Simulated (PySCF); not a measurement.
## Simulated absorption spectrum

Species: ZnMe2(tn), C5H16N2Zn (singlet state).
Bonds: Zn1–C2, Zn1–C6, Zn1–N10, Zn1–N14, N10–C11, C11–C12, C12–C13, C13–N14. Hydrogens: H3, H4, H5 on C2; H7, H8, H9 on C6; H15, H16 on N10; H17, H18 on C11; H19, H20 on C12; H21, H22 on C13; H23, H24 on N14.

Method used: PySCF 2.14.0, density-fitted response routines, TDDFT PBE0/def2-SVPD, vertical, gas phase, core orbitals frozen in the response. Geometry: PBE0-D3(BJ)/def2-SVP; no solvent, vibrations or thermal averaging.

Computed states:

```
state  E (eV)       f
   S1    4.89   0.024
   S2    5.26  0.0000
   S3    5.33   0.011
   S4    5.56  0.0022
   S5    5.75   0.033
   S6    5.81   0.078
   S7    6.03  0.0021
   S8    6.26   0.021
   S9    6.31  0.0031
  S10    6.36   0.065
  S11    6.59  0.0001
  S12    6.76  0.0056
  S13    6.79  0.0050
  S14    6.82   0.027
  S15    6.87   0.010
```

Broadening: Gaussians 0.4 eV wide at half height, area fixed by f = 4.319×10⁻⁹ ∫ε dν̃. The width is an assumption, not a result. The curve ends short of the highest state used, and states not computed would add to its high-energy end.

(1) What does the envelope look like, and where are its maxima?

(2) On this curve, what absorbance would a 10⁻⁴ mol/L sample give at 248 nm over a 1 cm path?

(3) Coming from long wavelengths, where does ε first pass 100 L mol⁻¹ cm⁻¹?

Results:

(1) 
| λ (nm) | ε (L mol⁻¹ cm⁻¹) |
| --- | --- |
| 197.8 | 5658 |
| 200.0 | 4861 |
| 202.1 | 4165 |
| 204.2 | 3978 |
| 206.3 | 4471 |
| 208.5 | 5541 |
| 210.6 | 6668 |
| 212.7 | 7436 |
| 214.8 | 7540 |
| 217.0 | 6900 |
| 219.1 | 5785 |
| 221.2 | 4493 |
| 223.3 | 3303 |
| 225.5 | 2335 |
| 227.6 | 1711 |
| 229.7 | 1326 |
| 231.8 | 1100 |
| 234.0 | 962 |
| 236.1 | 888 |
| 238.2 | 862 |
| 240.3 | 889 |
| 242.5 | 979 |
| 244.6 | 1117 |
| 246.7 | 1282 |
| 248.8 | 1442 |
| 251.0 | 1565 |
| 253.1 | 1614 |
| 255.2 | 1582 |
| 257.3 | 1474 |
| 259.5 | 1297 |
| 261.6 | 1093 |
| 263.7 | 879 |
| 265.8 | 676 |
| 268.0 | 490 |
| 270.1 | 347 |
| 272.2 | 236 |
| 274.3 | 154 |
| 276.5 | 96 |
| 278.6 | 58 |
| 280.7 | 35 |
| 282.8 | 20 |
| 285.0 | 11 |
| 287.1 | 6 |
| 289.2 | 3 |

Maxima: 253 nm (4.89 eV), ε about 1600, made up of S1 (98%); 214 nm (5.79 eV), ε about 7600, made up of S5 (28%) and S6 (69%) (ε in L mol⁻¹ cm⁻¹; maxima over ε = 5, shares over 10%). At its high-energy end, 6.27 eV, the curve is still rising (ε about 5700, from S8 and S10).

(2) 248 nm is 4.999 eV, where ε is about 1400 L mol⁻¹ cm⁻¹, so A = ε c l ≈ 0.14 (Beer–Lambert, with the gas-phase spectrum and the assumed width).

(3) At about 276 nm (4.49 eV), 0.40 eV below S1.

Timing: the TDDFT PBE0/def2-SVPD run behind this (24 atoms in its input) needed 86 s of wall time on 2 threads of Intel Xeon 6975P-C, with a peak memory of 1.9 GiB. The host was shared with other jobs, which can slow a run.
